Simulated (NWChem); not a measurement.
```csv
,SMILES,formula,geometry optimised at
A,S[Te]Br,HTeSBr,PBE0/def2-SVP
B,[Cl][Au],AuCl,PBE0/def2-SVP
C,C=[CH][AlH][Br],C2H4AlBr,B3LYP/6-31G* (spherical d)
D,[SH][Ba][Cl],BaHSCl,PBE0/def2-SVP
```

**Question.** Rank by static isotropic polarisability, lowest first, as NWChem gives it at Hartree-Fock/def2-SVPD; def2 core potentials past Kr. Flexible species stand in one conformer each, which need not be the lowest.

**Answer.** B (38.4 bohr³), C (70.1 bohr³), D (72.5 bohr³), A (85.2 bohr³)
